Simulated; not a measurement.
Cm81+, 15 electrons, occupied as [He] 2s2 2p5.75 3s2 3p3.25 (fractional occupations, a model configuration). Calculated with a radial shooting solver on a logarithmic mesh with Libxc functionals: Dirac Kohn-Sham, LDA (Slater exchange, Perdew-Wang correlation), spin-unpolarised, spherical densities, finite nucleus; open shells fill j = l - 1/2 first; Fermi nuclear charge, rms radius 5.8153 fm.

Normalised radial functions P(r) = r R(r) (large component), r in bohr:

```
   r/bohr * 2s1/2, o 2p1/2 (the largest magnitude, 4.45, reaches the edge; | marks zero, & curves that meet)
  0.00169                             | o        *
  0.00189                             |  o       *
 0.002097                             |  o        *
 0.002346                             |  o        *
 0.002603                             |   o        *
 0.002888                             |   o        *
  0.00323                             |   o         *
 0.003585                             |    o        *
 0.004009                             |     o        *
 0.004449                             |     o        *
 0.004936                             |      o       *
 0.005521                             |       o      *
 0.006127                             |        o     *
 0.006853                             |         o   *
 0.007604                             |          o *
 0.008437                             |           &
 0.009437                             |          * o
  0.01047                             |        *    o
  0.01171                             |      *        o
    0.013                             |    *           o
  0.01442                             | *                o
  0.01613                            *|                   o
   0.0179                         *   |                     o
  0.01986                     *       |                      o
  0.02221                  *          |                        o
  0.02465              *              |                         o
  0.02757           *                 |                          o
  0.03059        *                    |                          o
  0.03394     *                       |                          o
  0.03796   *                         |                          o
  0.04212  *                          |                         o
  0.04712  *                          |                       o
  0.05228   *                         |                     o
  0.05801     *                       |                   o
  0.06489       *                     |                o
    0.072          *                  |             o
  0.08053              *              |          o
  0.08936                 *           |        o
  0.09915                    *        |      o
   0.1109                       *     |    o
   0.1231                         *   |  o
   0.1376                          *  | o
   0.1527                           * |o
   0.1695                            *|o
   0.1895                             &
   0.2103                             &
   0.2352                             &
    0.261                             &
   0.2896                             &
    0.324                             &
   0.3595                             &
   0.4021                             &
   0.4461                             &
```

2s1/2: eigenvalue -31932 eV, 1 radial node at r = 0.0155 bohr, <r> = 0.0524 bohr, 90 % of the charge inside 0.0831 bohr. 2p1/2: eigenvalue -31239 eV, 0 radial nodes, <r> = 0.0421 bohr, 90 % of the charge inside 0.0715 bohr.

Run time: the calculation behind this took 0.07 s of wall time on one thread (processor not recorded).
